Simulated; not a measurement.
Consider the ligand exchange at a B–O bond: `CCOB(O)O` + `[CH3][Al]([CH3])[OH]` → `[CH3][Al]([CH3])[O]B(O)O` + `CCO`.

Gas-phase electronic energies from the program, PBE0-D4/def2-TZVP geometries. CCSD(T)/CBS is the MP2 limit (def2-TZVPP, def2-QZVPP) plus CCSD(T) − MP2 in def2-TZVPP, frozen cores. Functionals use def2-TZVPP. B3LYP here is the variant with VWN-RPA as its local correlation; programs differ in this. Each species was taken in one conformer, which may not be the lowest.

Is it downhill or uphill in electronic energy at CCSD(T)/CBS, and by how much? (An estimate is asked.)

Computed: Downhill: ΔE = -4.0 kJ/mol.

What do these levels give: B3LYP-D4, ωB97M-V, r2SCAN, CCSD(T)/def2-TZVPP, HF/CBS(def2), MP2/CBS(def2)? (An estimate is asked.)

The calculation gave: B3LYP-D4 -5.3, ωB97M-V -4.2, r2SCAN -4.1, CCSD(T)/def2-TZVPP -4.6, HF/CBS(def2) -9.6, MP2/CBS(def2) -2.6 kJ/mol.

Largest T1 diagnostic among the species: 0.012.

In def2-TZVPP, CCSD(T) changes the Hartree–Fock value by +4.9 kJ/mol (the triples alone add +0.7 kJ/mol) and MP2 changes it by +6.3 kJ/mol.

Wall-clock times of runs on species here: PBE0-D4/def2-TZVP vibrational analysis (2 runs), 63 s to 4.7 min each. They ran on 2 threads (processor not recorded). Development build of the program.
